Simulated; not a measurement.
Species: Bh+. Configuration: [Rn] 5f14 6d4 7s2. Calculated with a radial shooting solver on a logarithmic mesh with Libxc functionals: Dirac Kohn-Sham, revPBE, spin-unpolarised, spherical densities, point nucleus; open shells fill j = l - 1/2 first.

Radial electron density D(r) = 4 pi r^2 rho(r):

r (bohr)  D(r) (e/bohr)
0.00089           51.01
0.001044          60.22
0.001226          70.67
0.001438          82.36
0.001688          95.24
0.001981          109.1
0.002324          123.6
0.002706          137.6
0.003176          151.8
0.003727          164.7
0.004373          175.3
0.005132          182.7
0.006022          185.9
0.007067          184.7
0.008294          179.5
0.009733          171.4
0.01142           163.1
0.0134            157.6
0.01573           158.1
0.01846           166.4
0.02166           181.5
0.02542           199.0
0.02983           212.0
0.035             214.1
0.04108           203.8
0.04821           187.3
0.05657           176.9
0.06639           182.1
0.07728           199.5
0.09069           215.1
0.1064            210.0
0.1249            182.5
0.1466            153.7
0.172             146.9
0.2018            160.0
0.2369            165.4
0.278             142.6
0.3262            102.6
0.3828            72.80
0.4492            64.22
0.5271            64.93
0.6186            60.50
0.726             49.20
0.8519            36.73
0.9997            26.66
1.173             18.97
1.377             12.95
1.616             8.485
1.896             5.505
2.207             3.693
2.59              2.389
3.04              1.422
3.567            0.7278
4.186            0.3072
4.912            0.1041
5.765           0.02701
6.765          0.005022
7.939         0.0006319

D(r) has 5 maxima, at r = 0.00627, 0.0331, 0.0952, 0.228, 0.523 bohr, and minima at 0.0144, 0.0584, 0.165, 0.456 bohr, inside which lie 2.19, 10.64, 30.34, 63.73 electrons.

The run behind this took 0.29 s of wall time on one thread (processor not recorded).
